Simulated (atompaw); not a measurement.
# Plane-wave convergence, PAW (atompaw) potential for thallium

| Quantity | Value |
| --- | --- |
| Element | thallium (Tl) |
| Generator | atompaw 4.2.0.5 |
| Type | PAW |
| Functional | LDA (PW92) |
| Relativity | scalar-relativistic |
| Frozen core | [Kr] 4d10 4f14 5s2 |
| Valence charge | 19 |
| Reference configuration | 5p6 5d10 6s2 6p1 |
| Partial waves | 6s (bound): rc 2.30 bohr; 6s channel at 1 Ry: rc 2.30 bohr; 5p (bound): rc 1.25 bohr; 6p (bound): rc 1.60 bohr; 5d (bound): rc 2.10 bohr; 5d channel at 0.55 Ry: rc 2.30 bohr |
| Local potential | bessel scheme, radius 2.25 bohr |
| Core correction | smooth core density matched at 1.85 bohr |
| Augmentation charge | besselshape compensation charge, radius 2.10 bohr; PAW radius 2.30 bohr; waves and projectors: custom rrkj vanderbiltortho |

The pseudo-atom Hamiltonian at the reference potential is diagonalised in spherical Bessel functions j_l(qr) that vanish at 20 bohr, with q² up to the cutoff. All-electron valence levels (Ry): 6s -0.7225, 5p -5.6051, 6p -0.1893, 5d -1.1483.

**Question.** How do the lowest levels (Ry) of each channel move with the cutoff, and are there ghosts?

**Answer.**

```tsv
cutoff (Ry)	s #1	s #2	p #1	p #2	d #1	d #2	f #1	f #2	Σ f·Δε (mRy)
8	-0.7223	-0.0315	-4.1762	-0.0765	-0.9429	0.0477	0.1009	0.2216	10740.3
12	-0.7223	-0.0315	-4.9456	-0.0984	-1.0973	0.0470	0.1009	0.2216	4557.6
18	-0.7225	-0.0315	-5.3272	-0.1149	-1.1415	0.0466	0.1009	0.2216	1810.1
25	-0.7225	-0.0315	-5.4732	-0.1318	-1.1475	0.0462	0.1009	0.2216	856.8
35	-0.7225	-0.0315	-5.5696	-0.1669	-1.1480	0.0459	0.1009	0.2216	238.2
40	-0.7225	-0.0315	-5.5873	-0.1778	-1.1482	0.0459	0.1009	0.2216	118.8
50	-0.7225	-0.0315	-5.6032	-0.1884	-1.1483	0.0459	0.1009	0.2216	12.6
60	-0.7225	-0.0315	-5.6042	-0.1889	-1.1483	0.0459	0.1009	0.2216	5.3
80	-0.7225	-0.0315	-5.6046	-0.1892	-1.1483	0.0459	0.1009	0.2216	2.8
100	-0.7225	-0.0315	-5.6049	-0.1893	-1.1483	0.0459	0.1009	0.2216	0.7
120	-0.7225	-0.0315	-5.6049	-0.1893	-1.1483	0.0459	0.1009	0.2216	0.6
400	-0.7225	-0.0315	-5.6050	-0.1893	-1.1483	0.0459	0.1009	0.2216	0.0
```

Result: no extra level below or beside the all-electron valence levels (s, p, d, f tested); 10 mRy is reached at 55 Ry and 1 mRy at 100 Ry.

Run time: the atompaw run behind this took 11 s of wall time on one thread (processor not recorded).
